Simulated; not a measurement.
Results of a calculation; reference values are marked as such.
Ionisation ladder of niobium, from Nb to Nb21+. Each ion is in the ground configuration listed by NIST, and IE = E(next ion) - E(this ion). Level of theory: non-relativistic Kohn-Sham, PBE, spin-polarised, spherical densities, point nucleus; open shells are filled with parallel spins first (spin-orbit coupling, left out, can overturn this in heavy ions); relativity is left out, which matters for an element this heavy (a radial shooting solver on a logarithmic mesh with Libxc functionals).

species      configuration  IE, Delta-SCF (eV)  -e(HOMO) (eV)     HOMO  <r> HOMO (bohr)  IE, NIST (eV)       kind  error (eV)
Nb            [Kr] 4d4 5s1               6.801          3.921    4d up             2.14          6.759       exp.      +0.042
Nb+               [Kr] 4d4              15.131         10.292    4d up             2.01         14.320  semi-emp.      +0.811
Nb2+              [Kr] 4d3              25.892         20.261    4d up             1.82         25.040  semi-emp.      +0.852
Nb3+              [Kr] 4d2              37.976         31.741    4d up             1.69          37.61       exp.      +0.365
Nb4+              [Kr] 4d1              51.099         44.383    4d up             1.59         50.573       exp.      +0.526
Nb5+                  [Kr]              102.02         93.590       4p             1.24         102.07  semi-emp.        -0.1
Nb6+     [Ar] 3d10 4s2 4p5              119.11         110.51  4p down             1.21          119.1       exp.        0.0
Nb7+     [Ar] 3d10 4s2 4p4              136.42         127.75  4p down             1.18            136     theory        +0.4
Nb8+     [Ar] 3d10 4s2 4p3              159.80         150.40    4p up             1.15            159  semi-emp.        +0.6
Nb9+     [Ar] 3d10 4s2 4p2              178.75         169.25    4p up             1.13            180     theory        -1.2
Nb10+    [Ar] 3d10 4s2 4p1              197.78         188.28    4p up             1.11          200.3  semi-emp.        -2.5
Nb11+        [Ar] 3d10 4s2              242.78         232.80       4s             1.04          246.1  semi-emp.        -3.3
Nb12+        [Ar] 3d10 4s1              265.68         255.44    4s up             1.02         268.59       exp.        -2.9
Nb13+            [Ar] 3d10              485.87         461.70       3d            0.421            483  semi-emp.        +3.4
Nb14+             [Ar] 3d9              535.21         510.30  3d down            0.413            530     theory        +5.2
Nb15+             [Ar] 3d8              585.97         560.36  3d down            0.405            581     theory        +5.0
Nb16+             [Ar] 3d7              638.06         611.81  3d down            0.397            636     theory        +2.1
Nb17+             [Ar] 3d6              691.36         664.52  3d down            0.390            688     theory        +3.4
Nb18+             [Ar] 3d5              762.35         733.88    3d up            0.380            758     theory        +4.3
Nb19+             [Ar] 3d4              820.17         791.04    3d up            0.374            816     theory        +4.2
Nb20+             [Ar] 3d3              879.29         849.52    3d up            0.368            877     theory        +2.3
Nb21+             [Ar] 3d2              939.61         909.26    3d up            0.362            940     theory        -0.4

Reference values: NIST Atomic Spectra Database (exp. = measured, semi-emp. = semi-empirical, theory = theoretical value adopted there). Errors are taken from the NIST values before rounding. The ionisation energy per charge of the ion left behind rises most, in proportion, at Nb13+ ([Ar] 3d10), from 20.437 to 34.705 eV. Against the entries that are not theoretical the mean signed error is +0.8 % and the largest +5.7 %. Relativity is left out here, which matters for elements this heavy. Open shells are spherical and high-spin; term and fine-structure splittings are not resolved.

Run times: 23 timed runs behind this needed 0.11 to 0.18 s of wall time each (median 0.13 s), on one thread (processor not recorded).
